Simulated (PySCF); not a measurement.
A species of formula C9H15N has this rotational fingerprint, computed with PBE0/pcSseg-1 in PySCF (dipole) on a GFN2-xTB geometry, gas phase:

| Item | Value |
| --- | --- |
| Rotational constants | A = 2606, B = 927.8, C = 820.2 MHz |
| Dipole components | \|μa\| = 1.47 D, \|μb\| = 0.26 D, \|μc\| = 1.43 D |
| Inertial defect | -122.47 u·Å² |
| κ | -0.88 |

Question: Which candidate fits, each taken in the one conformer that was computed?
A. `[CH2:1]=[CH:2][C@@H:3]1[CH2:4][C@H:5]([CH:6]2[CH2:7][CH2:8]2)[CH2:9][NH:10]1` with C1–C2–C3–C4 134°, C4–C5–C6–C7 86°, C2–C3–C4–C5 -150°, C3–C4–C5–C6 121°, C5–C6–C7–C8 109°, C4–C5–C9–N10 22°
B. `[CH2:1]=[N:2][C@H:3]1[CH2:4][CH2:5][CH2:6][C:7]12[CH2:8][CH2:9][CH2:10]2` with C1–N2–C3–C4 131°, N2–C3–C4–C5 74°, C3–C4–C5–C6 40°, C4–C5–C6–C7 -23°, C5–C6–C7–C8 126°
C. `[CH3:1][C:2]#[C:3][C@@H:4]1[CH2:5][CH2:6][CH2:7][NH:8][CH2:9][CH2:10]1` with C3–C4–C5–C6 148°, C4–C5–C6–C7 70°, C5–C6–C7–N8 -55°, C6–C7–N8–C9 82°
D. `[CH:1]1=[N:2][CH2:3][CH2:4][C@H:5]([CH:6]2[CH2:7][CH2:8][CH2:9]2)[CH2:10]1` with C4–C5–C6–C7 63°, C1–N2–C3–C4 -13°, N2–C3–C4–C5 42°, C3–C4–C5–C6 64°, C5–C6–C7–C8 132°

Answer: D. It is C1=NCC[C@H](C2CCC2)C1, an asymmetric top, point group C1. The candidates at the same level (rigid rotor, commonest isotopes):

```json
{"SMILES": "CC#C[C@@H]1CCCNCC1", "A (MHz)": "2998", "B (MHz)": "667.0", "C (MHz)": "575.9", "μa (D)": "0.91", "μb (D)": "0.24", "μc (D)": "0.57", "Δ (u·Å²)": "-48.66", "point group": "C1", "rotor": "near-prolate asymmetric top"}
{"SMILES": "C=C[C@@H]1C[C@H](C2CC2)CN1", "A (MHz)": "3058", "B (MHz)": "712.4", "C (MHz)": "664.8", "μa (D)": "1.02", "μb (D)": "0.87", "μc (D)": "0.06", "Δ (u·Å²)": "-114.48", "point group": "C1", "rotor": "near-prolate asymmetric top"}
{"SMILES": "C=N[C@H]1CCCC12CCC2", "A (MHz)": "1805", "B (MHz)": "1305", "C (MHz)": "941.1", "μa (D)": "0.23", "μb (D)": "0.64", "μc (D)": "0.95", "Δ (u·Å²)": "-130.19", "point group": "C1", "rotor": "asymmetric top"}
{"SMILES": "C1=NCC[C@H](C2CCC2)C1", "A (MHz)": "2606", "B (MHz)": "927.8", "C (MHz)": "820.2", "μa (D)": "1.47", "μb (D)": "0.26", "μc (D)": "1.43", "Δ (u·Å²)": "-122.47", "point group": "C1", "rotor": "asymmetric top"}
```

`C=N[C@H]1CCCC12CCC2` has B 41 % too high; `CC#C[C@@H]1CCCNCC1` has C 30 % too low; `C=C[C@@H]1C[C@H](C2CC2)CN1` has B 23 % too low. No structure here is proved a minimum.

Time and hardware: 4 timed runs behind this (PBE0/pcSseg-1 NMR shielding; inputs of 25 atoms) needed 51 s to 3.3 min of wall time each, on one thread of AMD EPYC 7R13 (where recorded). Some hosts were shared with other jobs.
